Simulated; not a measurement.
Reaction (substitution at a C–C bond): `C[CH2][GaH][Cl]` + `C[NH][GaH2]` → `C[N](C)[GaH2]` + `[CH3][GaH][Cl]`

Gas-phase electronic energies from the program, PBE0-D4/def2-TZVP geometries. CCSD(T)/CBS is the MP2 limit (def2-TZVPP, def2-QZVPP) plus CCSD(T) − MP2 in def2-TZVPP, frozen cores. DFT in def2-TZVPP. HSE06 is defined as in plane-wave codes. For Ga outer-core shells are correlated without core-valence functions, which leaves a few kJ/mol of doubt a bond. Scalar relativity is left out up to krypton. One conformer a species, not always the lowest.

`C[CH2][GaH][Cl]`:

```xyz
10

C     1.043   -0.914    0.171
C     0.044    0.154    0.598
Ga   -1.151    0.800   -0.818
Cl   -2.554    2.331   -0.217
H     1.676   -1.227    1.007
H     1.707   -0.558   -0.620
H     0.544   -1.809   -0.208
H     0.552    1.036    1.002
H    -0.599   -0.204    1.409
H    -1.261    0.391   -2.323
```

`C[NH][GaH2]`:

Cartesian coordinates in Å:
```
C 0.302 -0.545 -1.116
N -0.329 -0.429 0.177
Ga -0.209 0.949 1.352
H 0.896 0.349 -1.319
H -0.428 -0.641 -1.929
H 0.979 -1.406 -1.175
H -0.892 -1.230 0.415
H -1.004 0.803 2.687
H 0.684 2.151 0.908
```

`C[N](C)[GaH2]`:

Z-matrix (Å, degrees):
```
C
N 1 1.440
H 1 1.092 2 110.8
H 1 1.100 2 111.5 3 120.2
H 1 1.100 2 111.5 3 -120.2
C 2 1.440 1 112.9 3 180.0
Ga 2 1.820 1 123.6 3 -0.0
H 6 1.092 2 110.8 1 180.0
H 6 1.100 2 111.6 1 59.8
H 6 1.100 2 111.6 1 -59.8
H 7 1.561 2 116.1 1 -180.0
H 7 1.561 2 116.1 1 0.0
```

`[CH3][GaH][Cl]`:

Z-matrix (Å, degrees):
```
C
Ga 1 1.952
H 1 1.089 2 110.9
H 1 1.093 2 110.2 3 121.1
H 1 1.093 2 109.9 3 -120.7
Cl 2 2.160 1 116.2 3 2.5
H 2 1.560 1 130.1 3 -177.6
```

**Question.** Is it downhill or uphill in electronic energy at CCSD(T)/CBS, and by how much? (An estimate is asked.)

**Answer.** Computed: Uphill: ΔE = +0.13 eV.

**Question.** What do these levels give: r2SCAN-D4, B97M-V, r2SCANh-D4, r2SCAN0-D4, HSE06-D4, BHLYP-D4, PBE-QIDH, BLYP, r2SCAN0, CCSD(T)/def2-SVP, CCSD/def2-TZVPP, MP2/def2-QZVPP? (Best estimate.)

**Answer.** The program gave: r2SCAN-D4 0.10, B97M-V 0.09, r2SCANh-D4 0.11, r2SCAN0-D4 0.12, HSE06-D4 0.12, BHLYP-D4 0.11, PBE-QIDH 0.12, BLYP 0.12, r2SCAN0 0.12, CCSD(T)/def2-SVP 0.07, CCSD/def2-TZVPP 0.11, MP2/def2-QZVPP 0.12 eV.

Largest T1 diagnostic among the species: 0.015.

Leaving LDA and LC-ωPBE aside and taking each functional with its dispersion term where it has one, the values, not all of them listed here, spread over 0.04 eV, from BLYP-D4 to PBE-QIDH. LDA lies −0.07 eV from PBE without D4. At CCSD(T), def2-SVP lies −0.07 eV from the extrapolated value and def2-TZVPP −0.04 eV.

Wall-clock times of runs on species here (7 to 12 atoms): BLYP-D4/def2-TZVPP single point (4 runs), 1.3 to 2.7 s each; PBE0-D4/def2-TZVPP single point (4 runs), 1.9 to 3.2 s each; r2SCAN-D4/def2-TZVPP single point (4 runs), 3 to 5.5 s each; r2SCANh-D4/def2-TZVPP single point (4 runs), 3.3 to 5.5 s each; PBE0-D4/def2-TZVP relaxation (4 runs), 15 to 32 s each; CCSD(T)/def2-TZVPP single point (4 runs), 43 s to 3.9 min each. They ran on 2 to 4 threads of Arm Neoverse V1 (where recorded). Some hosts were shared, and the program was a development build.
